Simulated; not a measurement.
Results of a calculation; reference values are marked as such.
All-electron atom: Sg+ in [Rn] 5f14 6d3 7s2 (the NIST ground configuration).

Code: a radial shooting solver on a logarithmic mesh with Libxc functionals. Model: scalar-relativistic Kohn-Sham, LDA (Slater exchange, Perdew-Zunger correlation), spin-unpolarised, spherical densities, finite nucleus; Fermi nuclear charge, rms radius 5.97 fm (estimated from 0.836 A^(1/3) + 0.57 fm).

Energy parts (eV):
total: -1100292.98
kinetic: 1393310.32
electron-nucleus: -2875726.60
Hartree: 398314.96
exchange-correlation: -16191.66

Orbitals (lengths in bohr, moments of r in powers of bohr):
orbital  occ.  eigenvalue (eV)      <r>
1s          2        -165591.4  0.01088
2s          2        -32831.26  0.04561
2p          6        -25606.69  0.04466
3s          2        -8661.242   0.1184
3p          6        -6715.962   0.1263
3d         10        -5389.273   0.1160
4s          2        -2394.984   0.2532
4p          6        -1763.687   0.2798
4d         10        -1258.476   0.2888
4f         14        -767.5360   0.2763
5s          2        -588.2407   0.5056
5p          6        -381.1211   0.5792
5d         10        -202.4295   0.6616
5f         14         -39.0796   0.8620
6s          2        -100.1312    1.080
6p          6         -49.7140    1.365
6d          3         -12.1242    2.153
6f          0          -0.9577    13.85
7s          2         -14.4629    2.780
7p          0          -7.0182    3.929

The highest occupied level is 6d at -12.124 eV. The density falls to 0.001 e/bohr^3 at r = 4.44 bohr. The electron density at the nucleus is 2.33e+07 e/bohr^3 (large components only). For comparison, the ionisation energy in NIST's Atomic Spectra Database is 17.1 eV (semi-empirical). In exact Kohn-Sham theory the highest level is minus the ionisation energy, but local and semilocal functionals leave it too shallow, through self-interaction and a potential that decays too fast; potentials with the right tail come closer.

Beside tabulated values, note that spin-unpolarised runs miss the spin-polarisation part of the exchange energy of open shells, and scalar-relativistic runs lack spin-orbit coupling.

Time and hardware: the calculation behind this took 0.25 s (wall time) on one thread (processor not recorded).
